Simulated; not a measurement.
Np61+, configuration [Ar] 3d10 4s2 4p2.

Method: Dirac Kohn-Sham, PBE, spin-unpolarised, spherical densities, point nucleus; open shells are shared between the two j in proportion to 2j + 1; computed with a radial shooting solver on a logarithmic mesh with Libxc functionals.

Energy parts (eV):
| part | energy |
|---|---|
| total | -700155.83 |
| kinetic | 882245.19 |
| electron-nucleus | -1687474.83 |
| Hartree | 114361.31 |
| exchange-correlation | -9287.50 |

Orbitals (lengths in bohr, moments of r in powers of bohr; r(max) is where P^2 peaks):
orbital      occ.  eigenvalue (eV)       <r^4>    r(max)
1s1/2           2        -122675.8   1.842e-07  0.007950
2s1/2           2        -25982.24  0.00002466   0.04767
2p1/2           2        -25202.88  0.00001406   0.03393
2p3/2           4        -21144.05  0.00002696   0.04297
3s1/2           2        -9144.546   0.0008161    0.1335
3p1/2           2        -8803.618   0.0006852    0.1234
3p3/2           4        -7826.206    0.001070    0.1408
3d3/2           4        -7312.133   0.0006571    0.1078
3d5/2           6        -7111.667   0.0007452    0.1124
4s1/2           2        -4484.790     0.01118    0.2806
4p1/2    0.666667        -4334.566     0.01070    0.2745
4p3/2     1.33333        -3994.150     0.01479    0.3010

The highest occupied level is 4p3/2 at -3994.1 eV. The density falls to 0.001 e/bohr^3 at r = 0.74 bohr. Summed over all electrons, <r^2> = 0.8002 bohr^2, which gives a Langevin (diamagnetic) susceptibility term of -0.634 x 10^-6 cm^3/mol.

Time and hardware: the calculation behind this took 0.11 s on one thread (processor not recorded).
